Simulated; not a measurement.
Reactions of H3PS (`PS`).

Computed with an electronic-structure code on PBE0-D4/def2-TZVP structures; ΔE is electronic, products minus reactants. CCSD(T)/CBS adds triple-zeta CCSD(T) − MP2 to the extrapolated MP2 energy (def2 sets, frozen cores). Small cases extrapolate CCSD(T) itself. Functionals use def2-TZVPP. No spin–orbit coupling; open shells (•) take unrestricted orbitals. Spin–orbit coupling would lower the free atoms: a little for S. For Se outer-core shells are correlated without core-valence functions, so the limit isn't a true one: a few kJ/mol of doubt a bond, and 10 to 20 or more in all where bonds break to atoms. Scalar relativity is left out up to krypton. One conformer a species, not always the lowest.

```json
{"reaction": "`PS` + CH₃NH₂ → `CNP` + H₂S", "B2PLYP (eV)": "0.27"}
{"reaction": "`PS` + `SC=[Se]` → `PSC=[Se]` + H₂S", "B2PLYP (eV)": "-0.01"}
{"reaction": "`PS` + `[NH2][ZnH]` → `P[NH][ZnH]` + H₂S", "B2PLYP (eV)": "0.18"}
{"reaction": "`PS` → 3 H• + P• + S•", "B2PLYP (eV)": "13.32"}
{"reaction": "`PS` + `N[SiH3]` → `[SiH3]NP` + H₂S", "B2PLYP (eV)": "0.21"}
{"reaction": "`PS` + `C1N[SiH2]1` → `PN1C[SiH2]1` + H₂S", "B2PLYP (eV)": "0.08"}
{"reaction": "`PS` + `C1[SiH2]S1` → `P[SiH]1CS1` + H₂S", "B2PLYP (eV)": "-0.20"}
```

Give the CCSD(T)/CBS values in the same order. (Estimate.)

Computed: 0.28, -0.03, 0.19, 13.55, 0.21, 0.09, -0.24 eV.

Largest T1 diagnostic: 0.017, for `SC=[Se]`.

Extrapolated directly: `PS` → 3 H• + P• + S•.

Wall times of runs on species here (3 to 10 atoms): PBE0-D4/def2-TZVPP single point (14 runs), 0.25 to 6 s each; PBE0-D4/def2-TZVP vibrational analysis (14 runs), 2.9 s to 3.3 min each. They ran on 2 to 4 threads of various AMD EPYC, Arm Neoverse and Intel Xeon processors (where recorded). Some hosts were shared with other jobs. The program was a development build.
